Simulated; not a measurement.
Ideal-gas functions of `S[SiH2][GeH3]` at 800 K and 1 bar, from a frequency run at PBE0-D4/def2-TZVP.

Molar mass 138.81 g/mol, point group C1 (symmetry number 1), electronic degeneracy 1, moments of inertia 52.092, 350.912, 388.551 u Å². Harmonic wavenumbers (cm⁻¹, unscaled): 90, 103, 181, 343, 348, 457, 508, 527, 644, 751, 794, 846, 879, 883, 929, 2139, 2146, 2159, 2207, 2234, 2708.

Use S(trans) = R[1.5 ln M + 2.5 ln T − 1.1517]; rotational temperatures θ = 24.2544 K / I; S(rot) = R[ln(√π/σ · √(T³/θAθBθC)) + 1.5]; for each mode x = 1.438777 ν̃/T, S = R[x/(eˣ − 1) − ln(1 − e⁻ˣ)] and H = RT x/(eˣ − 1); 1 cm⁻¹ = 0.0119627 kJ/mol; R = 8.31446 J/(mol·K).

Q: By hand: the entropy, in J/(mol·K).

A: Translation 190.9. Rotation: θ = 0.4656, 0.0691, 0.0624 K, giving 126.4. Vibration, mode by mode: 23.46, 22.35, 17.68, 12.46, 12.35, 10.18, 9.35, 9.06, 7.54, 6.42, 6.02, 5.58, 5.32, 5.29, 4.95, 0.88, 0.87, 0.85, 0.79, 0.76, 0.38, in all 162.6. Electronic 0.0. Sum 479.9 J/(mol·K).

Q: By hand: H − E and G − E in kJ/mol, counted from the electronic energy.

A: Zero-point energy ½ × 21876 × 0.0119627 = 130.8; thermal vibration 63.2; translation, rotation and pV give 4 RT = 26.6. H − E = 220.6 kJ/mol, and G − E = 220.6 − 800 × 479.9/1000 = -163.3 kJ/mol.

Vibration gives 34 % of the entropy, 45.8 J/(mol·K) of it from the modes under 150 cm⁻¹: soft modes count most, and the harmonic formula is weakest for them. The sum counts one conformer and one mirror image; others add a mixing term.

Wall-clock times of runs on this molecule (9 atoms): PBE0-D4/def2-TZVP relaxation, 76 s; PBE0-D4/def2-TZVP vibrational analysis, 4.4 min. They ran on 2 threads of Arm Neoverse N1. The hosts were shared, and the program was a development build.
